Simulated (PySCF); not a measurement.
# Computed properties of Al(Cl)2(Me)(NH3) (CH₆AlCl₂N), SMILES N.[CH3][Al]([Cl])[Cl] (of its parts, which are bonded in the computed structure), neutral, multiplicity 1

Al(Cl)2(Me)(NH3) (CH6AlCl2N), SMILES N.[CH3][Al]([Cl])[Cl] (of its parts, which are bonded in the computed structure), neutral, multiplicity 1. The structure is a stationary point at PBE0-D3(BJ)/def2-SVP. The structure was generated by enumeration; whether it is a known compound was not checked. One conformer was computed; it need not be the lowest. All values are computed for the isolated molecule unless a solvent is named; none is compared with measurement here.

**Structure.** The optimised structure has Cs symmetry. All 27 harmonic modes at PBE0-D3(BJ)/def2-SVP (PySCF) are real, so it is a minimum.

**Vibrations.** The strongest infrared lines (harmonic, unscaled, degenerate partners summed) lie at 1212 cm⁻¹ (257 km/mol, H 82 %, N 17 %), 721 cm⁻¹ (197 km/mol, H 62 %, Al 20 %, C 13 %), 724 cm⁻¹ (149 km/mol, H 49 %, Al 29 %, C 15 %). The softest mode is at 82 cm⁻¹ and the zero-point energy is 48.9 kcal/mol.

**Electronic structure.** B3LYP/def2-TZVP (PySCF) places the frontier levels at -7.71 and -0.69 eV, a gap of 7.02 eV, and gives a dipole moment of 5.97 D and a mean polarisability of 69.7 bohr³. PBE/def2-TZVP (PySCF) at the same geometry gives -6.63 and -1.13 eV, so its gap is 1.52 eV narrower. An orbital gap is neither the optical nor the fundamental gap.

**Excitations.** TDDFT-PBE0/def2-SVPD (PySCF) has S1 at 6.39 eV (194 nm, f = 0.065, bright); the most intense of the 10 singlets computed lies at 7.63 eV (f = 0.12). T1 (TDA) is at 6.25 eV. TDDFT-PBE/def2-SVPD (PySCF) puts S1 at 5.38 eV. No vertical singlet excitation falls in the visible range (under 3.1 eV).

**NMR.** GIAO shifts at B3LYP/pcSseg-1 (PySCF) (non-relativistic, atoms alike by connectivity averaged): ¹³C at -8.9 ppm against TMS; ¹H from -0.3 to 2.4 ppm against TMS. Without spin–orbit terms, shifts of atoms bonded to Cl or Br come out too high.
